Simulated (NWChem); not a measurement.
```json
[
 {"": "A", "SMILES": "[Al]([F])([F])[SeH]", "formula": "AlHSeF2", "geometry optimised at": "PBE0/def2-SVP"},
 {"": "B", "SMILES": "[F][In]([F])[SeH]", "formula": "InHSeF2", "geometry optimised at": "PBE0/def2-SVP"},
 {"": "C", "SMILES": "[Ga]([SeH])([F])[F]", "formula": "GaHSeF2", "geometry optimised at": "PBE0/def2-SVP"},
 {"": "D", "SMILES": "FB(F)[SeH]", "formula": "BHSeF2", "geometry optimised at": "PBE0/def2-SVP"}
]
```

Q: Rank by lowest singlet excitation energy, lowest first, as NWChem gives it at PBE/def2-SVPD, TDA; def2 core potentials past Kr. Flexible species stand in one conformer each, which need not be the lowest.

A: B (3.43 eV), C (4.34 eV), A (4.73 eV), D (5.74 eV)
